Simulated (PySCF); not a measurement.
Two species compared at the same levels of theory.

First species: C6H8NP.
Atom-mapped SMILES: `[CH3:1][c:2]1[cH:3][n:4][p:5][c:6]([CH3:7])[cH:8]1` (hydrogens: H9, H10, H11 on C1; H12 on C3; H13, H14, H15 on C7; H16 on C8)

Second species: C5H6O2SSi.
InChI=1S/C5H6O2SSi/c6-3-1-4(7)5(2-3)8-9/h2H,1H2,9H3

Levels: PBE0/def2-SVPD for dipole moment, HOMO energy, LUMO energy, HOMO–LUMO gap, static isotropic polarisability and electronic spatial extent ⟨r²⟩ about the centre of nuclear charge; TDDFT PBE0/def2-SVPD for lowest singlet excitation; TDA PBE0/def2-SVPD for lowest triplet excitation (Tamm–Dancoff); GFN2-xTB for rotational constant A and rotational constant C. Geometries: GFN2-xTB. All species are isolated and taken at one optimised geometry, non-relativistic unless stated; the electronic structure was computed with PySCF and density fitting.

Dipoles, sizes and rotational constants follow the conformer. The torsions of the flexible species, by atom-mapped SMILES:
- `[O:1]=[C:2]1[CH:3]=[C:4]([S:5][SiH3:6])[C:7](=[O:8])[CH2:9]1`: C3–C4–S5–Si6 180°

Values for the first species:

```
Dipole moment                                                     : 3.49 D
HOMO energy                                                       : -6.92 eV
LUMO energy                                                       : -1.61 eV
HOMO–LUMO gap                                                     : 5.31 eV
Lowest singlet excitation                                         : 3.75 eV
Lowest triplet excitation (Tamm–Dancoff)                          : 3.11 eV
Static isotropic polarisability                                   : 101.4 au
Electronic spatial extent ⟨r²⟩ about the centre of nuclear charge : 1147 bohr²
Rotational constant A                                             : 2.784 GHz
Rotational constant C                                             : 1.024 GHz
```

Estimate the same properties for the second species, and the change in each.

```
                                                         property       first      second  second less first
                                                    dipole moment      3.49 D      1.54 D            -1.95 D
                                                      HOMO energy    -6.92 eV    -7.42 eV           -0.50 eV
                                                      LUMO energy    -1.61 eV    -3.15 eV           -1.54 eV
                                                    HOMO–LUMO gap     5.31 eV     4.27 eV           -1.04 eV
                                        lowest singlet excitation     3.75 eV     3.00 eV           -0.75 eV
                         lowest triplet excitation (Tamm–Dancoff)     3.11 eV     2.35 eV           -0.76 eV
                                  static isotropic polarisability    101.4 au    117.8 au           +16.4 au
electronic spatial extent ⟨r²⟩ about the centre of nuclear charge  1147 bohr²  1751 bohr²         +604 bohr²
                                            rotational constant A   2.784 GHz   2.955 GHz         +0.171 GHz
                                            rotational constant C   1.024 GHz   0.611 GHz         -0.413 GHz
```

On the first: The polarisability is 15.03 Å³ as a volume (1 au = 0.148185 Å³), or 1.54 au for each of the 66 electrons. S1 lies 1.56 eV below the HOMO–LUMO gap.

On the second: A dipole of 1.54 D is allowed in Cs, and pure rotational transitions are dipole-allowed. The dipole matches unit charges of opposite sign 0.32 Å apart (1 e·Å = 4.8032 D).

Of two timed runs behind this (TDDFT PBE0/def2-SVPD; inputs of 15 to 16 atoms), the shorter took 36 s of wall time and the longer 52 s, on one thread of Arm Neoverse V2 (where recorded). Some hosts were shared with other jobs.
